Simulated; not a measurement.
The numbers below are computed, except where a source is named.
Species: the seaborgium ion Sg11+. Configuration: [Rn] 5f9 (the NIST ground configuration).

Level of theory: non-relativistic Kohn-Sham, LDA (Slater exchange, Perdew-Wang correlation), spin-unpolarised, spherical densities, point nucleus; relativity is left out, which matters for an element this heavy (a radial shooting solver on a logarithmic mesh with Libxc functionals).

Energy parts (hartree):
| part | energy |
|---|---|
| total | -35879.2076 |
| kinetic | 35871.1197 |
| electron-nucleus | -84420.3863 |
| Hartree | 13198.9178 |
| exchange-correlation | -528.8589 |

Orbitals (lengths in bohr, moments of r in powers of bohr; <r^-3> diverges for s and p1/2; r(max) is where P^2 peaks):
orbital	occ.	eigenvalue (hartree)	<r^-3>	r(max)
1s	2	-4959.415	-	0.009472
2s	2	-891.6721	-	0.05105
2p	6	-867.1806	43770	0.03943
3s	2	-241.1268	-	0.1368
3p	6	-228.7280	10220	0.1277
3d	10	-205.4799	1888	0.09891
4s	2	-71.01648	-	0.2929
4p	6	-64.99947	2829	0.2884
4d	10	-53.68456	490.2	0.2742
4f	14	-37.78957	136.3	0.2261
5s	2	-21.77645	-	0.5775
5p	6	-19.19979	787.1	0.5877
5d	10	-14.53684	121.6	0.6100
5f	9	-8.64340	25.44	0.6588
6s	2	-8.12510	-	1.135
6p	6	-7.18535	194.2	1.193

The highest occupied level is 6p at -195.52 eV. Summed over all electrons, <r^2> = 30.61 bohr^2, which gives a Langevin (diamagnetic) susceptibility term of -24.2 x 10^-6 cm^3/mol. Virial ratio -V/T = 2.00023. For comparison, the ionisation energy in NIST's Atomic Spectra Database is 224 eV (theoretical). In exact Kohn-Sham theory the highest level is minus the ionisation energy, but local and semilocal functionals leave it too shallow, through self-interaction and a potential that decays too fast; potentials with the right tail come closer. The density falls to 0.001 e/bohr^3 at r = 2.54 bohr. The electron density at the nucleus is 8.629e+05 e/bohr^3.

Beside tabulated values, note that spin-unpolarised runs miss the spin-polarisation part of the exchange energy of open shells.

Run time: the run behind this took 0.12 s on one thread (processor not recorded).
